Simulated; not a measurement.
# Nudged elastic band run: ClH5SiSn

The input (input.yaml):

```yaml
crystal:
  periodic: [false, false, false]
  atoms:
    - { symbol: Cl, position_ang: [-2.314956, 1.356203, -0.287264] }
    - { symbol: Si, position_ang: [-0.643793, 0.373442, -1.046235] }
    - { symbol: Sn, position_ang: [0.776667, -0.452575, 0.931281] }
    - { symbol: H, position_ang: [-1.119728, -0.754706, -1.899809] }
    - { symbol: H, position_ang: [0.105824, 1.335164, -1.907051] }
    - { symbol: H, position_ang: [-0.153247, -1.509966, 1.904458] }
    - { symbol: H, position_ang: [2.165424, -1.287851, 0.370689] }
    - { symbol: H, position_ang: [1.275908, 0.883187, 1.878132] }
basis:
  gaussian: { orbitals: def2-SVP }
hamiltonian:
  xc: pbe0
neb:
  order_check: false
  images: 7
  f_tol: 0.05
  max_iterations: 39
  final_atoms:
    - { symbol: Cl, position_ang: [-2.52072397, -0.35541072, -0.90822337] }
    - { symbol: Si, position_ang: [-0.62734846, 0.50594089, -0.99888274] }
    - { symbol: Sn, position_ang: [0.7793021, -0.43044802, 0.93897418] }
    - { symbol: H, position_ang: [-0.033822, 0.17541211, -2.32791784] }
    - { symbol: H, position_ang: [-0.78974529, 1.98663412, -0.90370882] }
    - { symbol: H, position_ang: [0.03812068, -0.03516961, 2.43050517] }
    - { symbol: H, position_ang: [0.88448434, -2.13344257, 0.8018645] }
    - { symbol: H, position_ang: [2.36183161, 0.22938179, 0.91158991] }
  initial_path:
    images:
      - { positions_ang: [[-2.314956, 1.356203, -0.287264], [-0.643793, 0.373442, -1.046235], [0.776667, -0.452575, 0.931281], [-1.119728, -0.754706, -1.899809], [0.105824, 1.335164, -1.907051], [-0.153247, -1.509966, 1.904458], [2.165424, -1.287851, 0.370689], [1.275908, 0.883187, 1.878132]] }
      - { positions_ang: [[-2.38670719, 1.12820154, -0.32541575], [-0.64453966, 0.38782278, -1.03692933], [0.75917821, -0.4446387, 0.92222779], [-0.94155713, -0.67024293, -1.96192173], [0.0289056, 1.44990707, -1.77458929], [-0.19124098, -1.32840751, 1.99140752], [2.02600066, -1.43877091, 0.37981645], [1.44205949, 0.85902666, 1.74960534]] }
      - { positions_ang: [[-2.45845838, 0.90020008, -0.3635675], [-0.64528632, 0.40220357, -1.02762366], [0.74168942, -0.43670241, 0.91317458], [-0.76338627, -0.58577987, -2.02403447], [-0.0480128, 1.56465014, -1.64212758], [-0.22923496, -1.14684903, 2.07835704], [1.88657732, -1.58969081, 0.38894391], [1.60821098, 0.83486633, 1.62107868]] }
      - { positions_ang: [[-2.53020956, 0.67219862, -0.40171926], [-0.64603298, 0.41658435, -1.01831799], [0.72420062, -0.42876611, 0.90412137], [-0.5852154, -0.5013168, -2.0861472], [-0.1249312, 1.67939322, -1.50966586], [-0.26722893, -0.96529054, 2.16530656], [1.74715398, -1.74061072, 0.39807136], [1.77436247, 0.81070599, 1.49255202]] }
      - { positions_ang: [[-2.60196075, 0.44419716, -0.43987101], [-0.64677963, 0.43096513, -1.00901232], [0.70671183, -0.42082982, 0.89506816], [-0.40704454, -0.41685374, -2.14825994], [-0.2018496, 1.79413629, -1.37720415], [-0.30522291, -0.78373205, 2.25225608], [1.60773063, -1.89153063, 0.40719881], [1.94051397, 0.78654566, 1.36402537]] }
      - { positions_ang: [[-2.58165155, 0.24429519, -0.5569591], [-0.64192184, 0.44970907, -1.00647992], [0.7248594, -0.42323437, 0.90604466], [-0.3137389, -0.26878728, -2.19317441], [-0.34882352, 1.84226075, -1.25883032], [-0.21938701, -0.59659144, 2.29681835], [1.42691906, -1.95200861, 0.50586523], [2.04584338, 0.64725469, 1.2509165]] }
      - { positions_ang: [[-2.56134236, 0.04439322, -0.67404719], [-0.63706405, 0.46845301, -1.00394753], [0.74300697, -0.42563892, 0.91702117], [-0.22043327, -0.12072081, -2.23808889], [-0.49579744, 1.89038521, -1.14045648], [-0.13355112, -0.40945083, 2.34138062], [1.24610749, -2.0124866, 0.60453165], [2.15117279, 0.50796372, 1.13780764]] }
      - { positions_ang: [[-2.54103316, -0.15550875, -0.79113528], [-0.63220626, 0.48719695, -1.00141513], [0.76115453, -0.42804347, 0.92799767], [-0.12712764, 0.02734565, -2.28300336], [-0.64277137, 1.93850966, -1.02208265], [-0.04771522, -0.22231022, 2.3859429], [1.06529591, -2.07296458, 0.70319808], [2.2565022, 0.36867275, 1.02469878]] }
      - { positions_ang: [[-2.52072397, -0.35541072, -0.90822337], [-0.62734846, 0.50594089, -0.99888274], [0.7793021, -0.43044802, 0.93897418], [-0.033822, 0.17541211, -2.32791784], [-0.78974529, 1.98663412, -0.90370882], [0.03812068, -0.03516961, 2.43050517], [0.88448434, -2.13344257, 0.8018645], [2.36183161, 0.22938179, 0.91158991]] }
```

Run as:

```bash
$ dft run input.yaml --threads 1 --pin off --max-ram 2048MiB --backend cpu --events-out ev --progress --plain --runs-dir out
```

Output, in part (warnings, iteration lines, the closing report on the highest movable image, with atoms numbered from 0):

```
NEB end point (image 0): max|allowed force component| = 3.441e-3 eV/Å (the criterion of neb.relax_end_points is 1.000e-2)
NEB end point (image 8): max|allowed force component| = 4.959e-3 eV/Å (the criterion of neb.relax_end_points is 1.000e-2)
NEB iter   1: max|band force component| = 1.769e0 eV/Å  barrier→ = 0.2201 eV  barrier← = 0.2200 eV  Δτ_max = 0.1930 Å  (193 SCF iters)
NEB iter   2: max|band force component| = 1.281e0 eV/Å  barrier→ = 0.1482 eV  barrier← = 0.1482 eV  Δτ_max = 0.1244 Å  (162 SCF iters)
NEB iter   3: max|band force component| = 2.033e-1 eV/Å  barrier→ = 0.0329 eV  barrier← = 0.0329 eV  CI = image 4  Δτ_max = 0.0328 Å  (148 SCF iters)
NEB iter   4: max|band force component| = 3.948e-2 eV/Å  barrier→ = 0.0301 eV  barrier← = 0.0301 eV  CI = image 4  Δτ_max = 0.0000 Å  (315 SCF iters)
Total energy: -26299.88765534 eV, -966.5030446296 hartree
Atom 0 at    -2.642814     0.472222    -0.498976 Å, force    -0.018464    -0.000852     0.007451 eV/Å
Atom 1 at    -0.633124     0.442161    -1.030845 Å, force     0.033423     0.008472     0.039495 eV/Å
Atom 2 at     0.776858    -0.441847     0.942778 Å, force     0.005590     0.001713    -0.017014 eV/Å
Atom 3 at    -0.488612    -0.429857    -2.231054 Å, force    -0.001572    -0.016961    -0.031611 eV/Å
Atom 4 at    -0.234877     1.831359    -1.402788 Å, force    -0.003881     0.005313    -0.004617 eV/Å
Atom 5 at    -0.233693    -0.803018     2.274721 Å, force     0.001482     0.001796    -0.003678 eV/Å
Atom 6 at     1.616406    -1.862224     0.473663 Å, force    -0.006856     0.013457     0.010817 eV/Å
Atom 7 at     1.931956     0.734102     1.416703 Å, force    -0.009723    -0.012938    -0.000843 eV/Å
Dipole moment:     0.281278    -0.016095    -0.041077 e Å
```

It converged. A vibrational analysis at the climbing image gives one clearly imaginary mode, 59i cm⁻¹: a first-order saddle point.

Final band (atoms are numbered from 1 in the order of the input):

```csv
image,path coordinate (Å),energy (kcal/mol),dihedral Cl1–Si2–Sn3–H7 (°)
0,0.00,0.0,179
1,0.51,0.1,165
2,1.03,0.4,150
3,1.54,0.6,135
4,2.05,0.7,120
5,2.56,0.6,105
6,3.08,0.3,90
7,3.59,0.1,74
8,4.11,0.0,59
```

The run took 4.6 min on 1 thread of Intel(R) Xeon(R) Processor @ 2.50GHz (Skylake/Cascade Lake), with other jobs on the host, peak memory 0.2 GiB.
